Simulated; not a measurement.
Coherent X-ray form factor from a spherical all-electron density. Method: non-relativistic Kohn-Sham, LB94 model potential, spin-polarised, spherical densities, point nucleus; computed with a radial shooting solver on a logarithmic mesh with Libxc functionals.

sin(theta)/lambda (1/angstrom),f0 (electrons)
0.05,51.942
0.1,51.770
0.15,51.485
0.2,51.090
0.25,50.588
0.3,49.984
0.4,48.495
0.5,46.676
0.6,44.590
0.8,39.892
1,34.949
1.25,29.125
1.5,24.228
2,17.723

The species is in the configuration that NIST lists as its ground one. Which atom or ion scatters so?

Answer. The curium ion Cm44+, [Kr] 4d10 4f6. Extrapolating in s^2 from the first two rows gives f0(0) = 52.0, near the electron count 52; among species with that count, the fall with angle is slower the higher Z, and the table is that of Z = 96; from so few rows the species is fixed only to a neighbour or two.

Run time: the calculation behind this took 0.22 s of wall time on one thread (processor not recorded).
